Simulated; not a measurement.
Reactions of C7H17N, SMILES `CC(C)NC(C)(C)C`.

Gas-phase electronic energies from the program, PBE0-D4/def2-TZVP geometries. CBS: MP2 limit from def2 TZ/QZ plus the TZ coupled-cluster correction, frozen cores. This one scheme is used for every species. Functionals use def2-TZVPP. B3LYP here is the variant with VWN-RPA as its local correlation; programs differ in this. Triplets are unrestricted, without spin–orbit coupling. For Ge outer-core shells are correlated without core-valence functions, which leaves a few kJ/mol of doubt a bond. Scalar relativity is left out up to krypton. Each species was taken in one conformer, which may not be the lowest.

```csv
reaction,B3LYP-D4 (kcal/mol)
`CC(C)NC(C)(C)C` + `O[SiH2][S][GeH3]` → `CO[SiH2][S][GeH3]` + `CCNC(C)(C)C`,12.8
`CC(C)NC(C)(C)C` → `[CH2]` (triplet) + `CCNC(C)(C)C`,103.5
`CC(C)NC(C)(C)C` → `CCCCNC(C)C`,2.1
`CC(C)NC(C)(C)C` + `[OH][Ge][Cl]` → `CC(C)[O][Ge][Cl]` + `CC(C)(C)N`,-1.4
```

Task: Give the CCSD(T)/CBS values in the same order. (Best estimate.)

Result: the program gave: 15.3, 105.9, 3.7, 0.4 kcal/mol.

Largest T1 diagnostic: 0.014, for `[OH][Ge][Cl]`.

Wall-clock times of runs on species here: PBE0-D4/def2-TZVP vibrational analysis (3 runs), 1.9 s to 5.1 min each. They ran on 2 to 4 threads of AMD EPYC 7R13 (where recorded). Some shared hosts; development build.
